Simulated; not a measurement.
`C=C(F)[SiH](O)O`. The species carries charge 0 and has multiplicity 1.

```tsv
atom	x (Å)	y (Å)	z (Å)
C1	0.2258	0.7882	-1.6843
C2	0.5177	-0.1176	-0.7663
F3	1.1876	-1.2439	-1.1411
Si4	0.0993	-0.0672	1.0658
O5	-1.1151	0.9875	1.3418
O6	-0.3276	-1.5890	1.4972
H7	0.5065	0.6657	-2.7246
H8	-0.3039	1.6846	-1.3884
H9	1.2320	0.4318	1.8706
H10	-1.9839	0.7615	1.0048
H11	-0.0384	-2.3017	0.9245
```

Task: What are the harmonic wavenumbers in cm⁻¹ at PBE0-D4/def2-TZVP (finite differences of forces, unscaled)? (Estimate.)

Result: the program gave: 45, 133, 169, 219, 261, 325, 336, 397, 493, 642, 773, 781, 800, 852, 874, 908, 922, 941, 983, 1217, 1392, 1704, 2267, 3168, 3266, 3915, 3917.

Task: Is this a minimum?

Result: Yes, all 27 modes are real.

Task: Give the ideal-gas thermochemistry at 298.15 K and 1 bar (rigid rotor, harmonic oscillator; point group C1, symmetry number 1).

Result: Zero-point energy 189.6 kJ/mol; H(298) − E = 213.1 kJ/mol; entropy 366.0 J/(mol·K), of which translation 167.3, rotation 114.7, vibration 84.0; G(298) − E = 104.0 kJ/mol. Modes under 100 cm⁻¹ are hindered rotations or soft bends, so the harmonic entropy is rough.

Task: And at 400, 500, 600, 800 and 1000 K?

Result: 
| T (K) | H − E (kJ/mol) | S (J/mol/K) | G − E (kJ/mol) |
| --- | --- | --- | --- |
| 400 | 226.9 | 405.6 | 64.6 |
| 500 | 242.4 | 440.3 | 22.3 |
| 600 | 259.5 | 471.3 | -23.3 |
| 800 | 296.7 | 524.7 | -123.1 |
| 1000 | 337.0 | 569.6 | -232.6 |

Task: Rotational constants (cm⁻¹)?

Result: 0.1381, 0.07793, 0.05386.

Wall times of runs on this molecule (11 atoms): PBE0-D4/def2-TZVP relaxation, 90 s; PBE0-D4/def2-TZVP vibrational analysis, 2.4 min. They ran on 4 threads of Arm Neoverse N1 (where recorded). Some hosts were shared, and the program was a development build.
